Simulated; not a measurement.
Species: Dy2+. Configuration: [Xe] 4f9.75 5d0.25 (fractional occupations, a model configuration).

Calculated with a radial shooting solver on a logarithmic mesh with Libxc functionals: Dirac Kohn-Sham, PBE, spin-unpolarised, spherical densities, point nucleus; open shells are shared between the two j in proportion to 2j + 1.

Energy parts (Ry):
| part | energy |
|---|---|
| total | -24335.0682 |
| kinetic | 26698.9079 |
| electron-nucleus | -59938.3214 |
| Hartree | 9432.4829 |
| exchange-correlation | -528.1376 |

Orbitals (lengths in bohr, moments of r in powers of bohr; r(max) is where P^2 peaks; r(90%) holds 90 % of the orbital's charge):
| orbital | occ. | eigenvalue (Ry) | r(90%) | r(max) | small-component weight |
|---|---|---|---|---|---|
| 1s1/2 | 2 | -3940.877 | 0.0382 | 0.01337 | 6.08e-02 |
| 2s1/2 | 2 | -656.8427 | 0.139 | 0.07620 | 1.35e-02 |
| 2p1/2 | 2 | -624.6899 | 0.123 | 0.05740 | 1.35e-02 |
| 2p3/2 | 4 | -565.8719 | 0.132 | 0.06342 | 1.25e-02 |
| 3s1/2 | 2 | -147.1026 | 0.344 | 0.2156 | 4.31e-03 |
| 3p1/2 | 2 | -133.0910 | 0.336 | 0.2031 | 4.25e-03 |
| 3p3/2 | 4 | -120.8760 | 0.355 | 0.2157 | 3.96e-03 |
| 3d3/2 | 4 | -96.82080 | 0.327 | 0.1709 | 3.84e-03 |
| 3d5/2 | 6 | -94.15385 | 0.332 | 0.1744 | 3.75e-03 |
| 4s1/2 | 2 | -30.01937 | 0.761 | 0.4944 | 1.38e-03 |
| 4p1/2 | 2 | -24.49361 | 0.787 | 0.4976 | 1.30e-03 |
| 4p3/2 | 4 | -21.76281 | 0.831 | 0.5245 | 1.19e-03 |
| 4d3/2 | 4 | -12.67041 | 0.907 | 0.5297 | 1.02e-03 |
| 4d5/2 | 6 | -12.17568 | 0.923 | 0.5384 | 9.87e-04 |
| 5s1/2 | 2 | -4.69475 | 1.87 | 1.157 | 2.83e-04 |
| 5p1/2 | 2 | -3.20002 | 2.14 | 1.263 | 2.22e-04 |
| 5p3/2 | 4 | -2.84784 | 2.29 | 1.345 | 1.95e-04 |
| 4f5/2 | 4.17857 | -1.39668 | 1.47 | 0.5354 | 5.80e-04 |
| 4f7/2 | 5.57143 | -1.33083 | 1.50 | 0.5406 | 5.66e-04 |
| 6s1/2 | 0 | -1.08701 | 4.84 | 3.040 | 4.53e-05 |
| 5d3/2 | 0.1 | -1.04151 | 3.75 | 1.877 | 7.94e-05 |
| 5d5/2 | 0.15 | -1.01634 | 3.83 | 1.923 | 7.57e-05 |
| 6p1/2 | 0 | -0.79692 | 5.78 | 3.609 | 3.31e-05 |
| 6p3/2 | 0 | -0.75316 | 6.05 | 3.807 | 3.09e-05 |

The highest occupied level is 5d5/2 at -13.828 eV. The configuration is held as typed, so some empty levels lie below it. Summed over all electrons, <r^2> = 39.16 bohr^2, which gives a Langevin (diamagnetic) susceptibility term of -31 x 10^-6 cm^3/mol. The density falls to 0.001 e/bohr^3 at r = 3.48 bohr.

Timing: the run behind this needed 0.24 s (wall time) on one thread (processor not recorded).
